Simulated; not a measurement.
Spin polarisation of the 5f10 shell in Cf. Start: [Rn] 5f(up 5, down 5) 7s2; electrons of 5f are moved from spin down to spin up, other shells keep equal spins. All-electron calculation, scalar-relativistic Kohn-Sham, PBE, spin-polarised, spherical densities, finite nucleus; Fermi nuclear charge, rms radius of each element as measured or else 0.836 A^(1/3) + 0.57 fm. Program: a radial shooting solver on a logarithmic mesh with Libxc functionals.

moment (Bohr magnetons),E - E(0) (eV),e(5f up) (eV),e(5f down) (eV),7s down minus up (eV),6p down minus up (eV)
0,0.000,-4.094,-4.094,0.000,0.000
1,-0.139,-4.363,-3.807,0.047,0.369
2,-0.555,-4.613,-3.503,0.094,0.739
3,-1.250,-4.846,-3.180,0.141,1.110
4,-2.222,-5.060,-2.839,0.190,1.483

At moment 4 the spin-polarisation energy is -2.222 eV and the 5f exchange splitting 2.222 eV, that is 0.555 eV per Bohr magneton; E = -I m^2/4 would give I = 0.555 eV.

Time and hardware: 5 timed runs behind this needed 0.38 to 0.39 s of wall time each (median 0.38 s), on one thread (processor not recorded).
